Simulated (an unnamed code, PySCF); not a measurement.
Energy difference 2 R1 → P1, each structure at its B3LYP-D3(BJ)/def2-TZVP stationary point, reached from a drawn start (curvature not checked).
R1: H2O (SMILES O), charge 0, multiplicity 1.
P1, H4O2 (SMILES O.O) (charge 0, multiplicity 1):
```xyz
6

O     -1.64802    -0.12109     0.00000
H     -2.04837     0.75326     0.00000
H     -0.68985     0.03413     0.00000
O      1.24035     0.09600     0.00000
H      1.57305    -0.38125    -0.76814
H      1.57305    -0.38125     0.76814
```

P less R. No zero-point or thermal terms. One arrangement of each flexible species, with no search for the lowest. No counterpoise correction.

Programs: unnamed code (Gaussian basis) for Hartree–Fock, density functionals and correlated methods; PySCF for the D3/D4 terms. All values are computed, each at the level named.

One of these levels gives -3.38 kcal/mol for the reaction energy. Name it.
(A) revPBE-D4/def2-TZVPPD
(B) r2SCAN/def2-TZVPPD
(C) HF/aug-cc-pVTZ

C, HF/aug-cc-pVTZ. The others give -4.55 (revPBE-D4/def2-TZVPPD), -5.17 (r2SCAN/def2-TZVPPD)

The unnamed code is a first-principles code.
